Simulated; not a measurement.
The numbers below are computed, except where a source is named.
All-electron atom: neutral tennessine in [Rn] 5f14 6d9 7s2 7p5 6f1 (a chosen configuration; the ground configuration is not known).

Level of theory: scalar-relativistic Kohn-Sham, PBEsol, spin-unpolarised, spherical densities, finite nucleus; Fermi nuclear charge, rms radius 6.13 fm (estimated from 0.836 A^(1/3) + 0.57 fm) (a radial shooting solver on a logarithmic mesh with Libxc functionals).

Energy parts (Ry):
total: -105751.2824
kinetic: 146127.5069
electron-nucleus: -287248.4540
Hartree: 36832.6093
exchange-correlation: -1462.9447

Orbitals (lengths in bohr, moments of r in powers of bohr):
orbital,occ.,eigenvalue (Ry),<r^2>,<r>,<1/r>
1s,2,-15965.36,0.0001193,0.008969,211.6
2s,2,-3327.385,0.001724,0.03775,49.89
2p,6,-2412.968,0.001900,0.03921,33.37
3s,2,-902.9867,0.01135,0.09925,17.50
3p,6,-660.6371,0.01423,0.1105,13.09
3d,10,-527.2489,0.01228,0.1026,11.66
4s,2,-265.2341,0.05060,0.2116,7.609
4p,6,-186.9917,0.06631,0.2416,5.984
4d,10,-136.3741,0.07175,0.2500,5.322
4f,14,-91.17984,0.06409,0.2361,4.944
5s,2,-73.25456,0.1918,0.4141,3.624
5p,6,-46.86854,0.2641,0.4853,2.892
5d,10,-28.08656,0.3346,0.5439,2.478
5f,14,-11.15266,0.4499,0.6247,2.068
6s,2,-15.99674,0.7485,0.8205,1.697
6p,6,-8.38993,1.160,1.020,1.304
6d,9,-3.03566,1.990,1.327,0.9779
6f,1,-0.03103,318.5,17.05,0.06619
7s,2,-2.44138,3.691,1.819,0.7141
7p,5,-0.94164,7.535,2.588,0.4863

The highest occupied level is 6f at -0.422 eV. The density falls to 0.001 e/bohr^3 at r = 4.51 bohr.

The calculation behind this took 0.3 s (wall time) on one thread (processor not recorded).
